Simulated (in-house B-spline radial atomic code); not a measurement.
## Sg⁶⁺: [Rn] 5f13 9d1 (an excited or competing configuration)

Computed with a B-spline radial code for spherical atoms: Dirac-Hartree-Fock, average of configuration, Fermi nucleus of rms radius 5.96664 fm.

Z_r = [3n² - l(l+1)]/(2<r>); Z_e = n√(-2ε); the last column is Slater's effective charge. Values are occupation-weighted means over j. An effective charge above Z reflects the relativistic contraction of the inner shells.

```
shell  electrons   ε (eV)  <r> (bohr)     Z_r     Z_e  Slater
   1s          2  -166180     0.01088  137.90  110.52  105.70
   2s          2   -33176     0.04469  134.26   98.76  101.85
   2p          6   -26839     0.04349  114.97   88.83  101.85
   3s          2  -8910.4      0.1175  114.88   76.77   94.75
   3p          6  -7157.3      0.1239  100.86   68.81   94.75
   3d         10    -5584       0.116   90.49   60.78   84.85
   4s          2    -2576      0.2527   94.97   55.04   78.25
   4p          6  -1990.6      0.2755   83.48   48.38   78.25
   4d         10  -1404.4       0.288   72.92   40.64   66.85
   4f         14  -891.45      0.2763   65.15   32.38   55.45
   5s          2  -712.01      0.5097   73.57   36.17   48.35
   5p          6  -516.04      0.5752   63.45   30.79   48.35
   5d         10   -308.3      0.6634   52.01   23.80   34.85
   6s          2  -189.95       1.069   50.50   22.42   17.20
   6p          6  -133.13       1.273   41.63   18.77   17.20
   5f         13  -127.95      0.8301   37.95   15.33   23.80
   9d          1  -17.103       8.016   14.78   10.09    7.00
```

The least bound orbital is 9d5/2 at -17 eV, and it is also the most diffuse (<r> = 8.065 bohr).

Spin-orbit splittings of the orbital energies (j = l + 1/2 above j = l - 1/2 when positive): 2p 7977 eV, 3p 1919 eV, 3d 347.7 eV, 4p 539.9 eV, 4d 92.51 eV, 4f 26.22 eV, 5p 146 eV, 5d 21.87 eV, 6p 30.83 eV, 5f 4.005 eV, 9d 0.2494 eV.

For the 1s electron the small component carries 17.9 % of the norm, the zero-frequency Breit interaction raises the level by 852.5 eV, self-energy by 643.8 eV, and vacuum polarisation lowers it by 203 eV.

Time and hardware: the calculation behind this needed 2.1 s (wall time) on one thread (processor not recorded).
